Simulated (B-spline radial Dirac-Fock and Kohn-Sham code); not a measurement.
Atomic SCF run for Db³⁺

ΔSCF core binding energies without Breit or QED terms, calculated with an atomic code on a B-spline grid. Keys: rel is the Hamiltonian (dirac, or spin-free x2c and nr, where L3 and M5 stand for the whole 2p and 3d shells), method is hf or an exchange,correlation pair (spin-unpolarised, also for the hole states), nuc the nuclear model, radius_factor scales its radius, rmax is the box in bohr, h the logarithmic mesh step, order the B-spline order, points the quadrature points per cell, c_factor scales the speed of light, and damp, ndamp, maxit and tol steer the iteration. The run stops when the commutator error falls below 10·tol·max(1, Z/10), or the numerical noise floor, and the energy has settled to about 1e-8 Ha; the virial ratio is −V/T.

Input (task.json):

```json
{"items": [{"Z": 105, "q": 3, "cfg": [[1, 0, 2], [2, 0, 2], [2, 1, 6], [3, 0, 2], [3, 1, 6], [3, 2, 10], [4, 0, 2], [4, 1, 6], [4, 2, 10], [4, 3, 14], [5, 0, 2], [5, 1, 6], [5, 2, 10], [5, 3, 14], [6, 0, 2], [6, 1, 6], [6, 2, 2]], "A": 268, "rrms": 5.9599, "do": "settings", "holes": ["K", "L3", "M5"],
  "settings": [{"rel": "dirac", "method": "hf", "nuc": "fermi", "radius_factor": 1.0, "rmax": 45.0, "h": 0.3, "order": 8, "points": 2, "c_factor": 1.0, "maxit": 85, "damp": 0.5, "ndamp": 3, "tol": 1e-08}]}]}
```

Command: `python xray2_run.py task.json out`

Ground-state iterations:

```
iter   energy (Ha)        error
   1   -39690.06589275  6.52e+00
   2   -39695.20718106  3.50e-01
   3   -39695.49913263  1.38e-01
   4   -39695.53348627  5.69e-02
   5   -39695.53801508  1.19e-02
   6   -39695.53846385  1.32e-03
   7   -39695.53847150  1.14e-04
   8   -39695.53847160  8.84e-05
   9   -39695.53847170  6.79e-06
  10   -39695.53847170  1.75e-07
```

The ground state converged in 10 iterations, with total energy -39695.53847 Ha, virial ratio 1.74851 and highest orbital energy -31.38 eV. ΔSCF binding energies: K (1s) 161944.0 eV, L3 (2p3/2) 23517.3 eV, M5 (3d5/2) 5198.2 eV.

Question: One setting is unsound. Which, and why?

Answer: points is too small to integrate the splines. With the default settings (Dirac Hartree-Fock): The ground state converged in 10 iterations, with total energy -39696.53330 Ha, virial ratio 1.74838 and highest orbital energy -31.36 eV. ΔSCF binding energies: K (1s) 161945.6 eV, L3 (2p3/2) 23517.1 eV, M5 (3d5/2) 5198.4 eV.
